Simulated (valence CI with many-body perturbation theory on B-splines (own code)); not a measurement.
**Th⁴¹⁺: calculated level list**

Method: relativistic CI+MBPT: three valence electrons over a frozen Dirac-Fock core [Kr] 4d10, radial functions for each j: 7 s, 7 p, 7 d, 7 f, 4 g, 2 h, with the one-electron correlation potential Σ1 (screened to all orders), the two-electron term Σ2, the three-electron term Σ3, Breit, model QED; selected single and double excitations, second order for the rest (own B-spline code, finite nucleus).

No measured spectrum was set against this ion. As an estimate, large intervals hold to a few tenths of a per cent, small ones and those within an open d or f shell to about a per cent. Only levels of the ground parity were solved; by the run's estimate the other parity begins above the list, which can be wrong where configurations are misplaced.

Levels 1 to 31 of 31, with energies above the lowest level, (4f5/2^3) J=9/2. "Leading %" is the weight of the configuration and term that name the level; weights of strongly mixed levels are sums over their largest components and can fall short. In the jj column 3d3/2^4 stands for four electrons in 3d with j = 3/2.

```csv
No.,Configuration,Term,J,E (cm⁻¹),Leading %,g,Second component,Leading jj
1,4f³,⁴I°,9/2,0,65,0.798,29 % 4f³ ²H°,4f5/2^3 (96 %)
2,4f³,²D°,3/2,54840,40,0.767,39 % 4f³ ⁴F°,4f5/2^3 (95 %)
3,4f³,⁴G°,5/2,88211,47,0.784,29 % 4f³ ²F°,4f5/2^3 (91 %)
4,4f³,⁴I°,11/2,88551,89,0.974,10 % 4f³ ²H°,4f5/2^2 4f7/2 (98 %)
5,4f³,²G°,9/2,119380,35,0.999,26 % 4f³ ⁴I°,4f5/2^2 4f7/2 (95 %)
6,4f³,⁴I°,13/2,133200,51,1.027,42 % 4f³ ²K°,4f5/2^2 4f7/2 (84 %)
7,4f³,⁴F°,5/2,138440,65,0.972,18 % 4f³ ⁴G°,4f5/2^2 4f7/2 (97 %)
8,4f³,⁴S°,3/2,140290,41,1.327,29 % 4f³ ⁴F°,4f5/2^2 4f7/2 (97 %)
9,4f³,²G°,7/2,141590,53,1.001,28 % 4f³ ⁴F°,4f5/2^2 4f7/2 (98 %)
10,4f³,²K°,15/2,160510,44,1.052,32 % 4f³ ²L°,4f5/2^2 4f7/2 (86 %)
11,4f³,⁴G°,7/2,163960,64,1.058,22 % 4f³ ⁴F°,4f5/2^2 4f7/2 (94 %)
12,4f³,⁴D°,1/2,183280,59,0.266,41 % 4f³ ²P°,4f5/2^2 4f7/2 (98 %)
13,4f³,⁴D°,3/2,184440,43,1.064,34 % 4f³ ²D°,4f5/2^2 4f7/2 (91 %)
14,4f³,²H°,11/2,184640,42,1.055,38 % 4f³ ²I°,4f5/2^2 4f7/2 (91 %)
15,4f³,⁴D°,5/2,185130,40,1.118,34 % 4f³ ²D°,4f5/2^2 4f7/2 (95 %)
16,4f³,²H°,9/2,196550,29,1.112,26 % 4f³ ⁴G°,4f5/2^2 4f7/2 (71 %)
17,4f³,⁴I°,13/2,205570,49,1.019,47 % 4f³ ²K°,4f5/2 4f7/2^2 (85 %)
18,4f³,²H°,9/2,231070,39,1.071,28 % 4f³ ⁴G°,4f5/2 4f7/2^2 (92 %)
19,4f³,⁴I°,15/2,236090,51,1.069,48 % 4f³ ²L°,4f5/2 4f7/2^2 (72 %)
20,4f³,⁴F°,7/2,237080,47,1.063,42 % 4f³ ²G°,4f5/2 4f7/2^2 (97 %)
21,4f³,²H°,11/2,240420,73,1.073,10 % 4f³ ²I°,4f5/2 4f7/2^2 (87 %)
22,4f³,⁴S°,3/2,248080,34,1.251,33 % 4f³ ²D°,4f5/2 4f7/2^2 (94 %)
23,4f³,²D°,5/2,263410,72,1.177,18 % 4f³ ⁴F°,4f5/2 4f7/2^2 (96 %)
24,4f³,²H°,9/2,269510,49,1.058,29 % 4f³ ⁴G°,4f5/2 4f7/2^2 (85 %)
25,4f³,⁴D°,7/2,269520,73,1.319,15 % 4f³ ²F°,4f5/2^2 4f7/2 (51 %)
26,4f³,⁴G°,11/2,276540,44,1.107,35 % 4f³ ²I°,4f5/2 4f7/2^2 (94 %)
27,4f³,²P°,1/2,278170,59,0.385,41 % 4f³ ⁴D°,4f5/2 4f7/2^2 (98 %)
28,4f³,²I°,13/2,285260,88,1.055,11 % 4f³ ²K°,4f5/2 4f7/2^2 (98 %)
29,4f³,²L°,17/2,291910,100,1.053,,4f5/2 4f7/2^2 (100 %)
30,4f³,²D°,3/2,293290,47,1.006,37 % 4f³ ⁴D°,4f5/2 4f7/2^2 (95 %)
31,4f³,²F°,5/2,305440,50,0.995,31 % 4f³ ⁴D°,4f5/2 4f7/2^2 (97 %)
```

The ionisation energy to 4f² ³H4 of the next ion comes out as 1897.5 eV (NIST: 1910 ± 100 eV (theoretical)). All 31 levels together are meant to be complete up to 317660 cm⁻¹.

The calculation behind this took 86 s of wall time on one thread of Arm Neoverse N1. The host was shared with other jobs, which can slow a run.
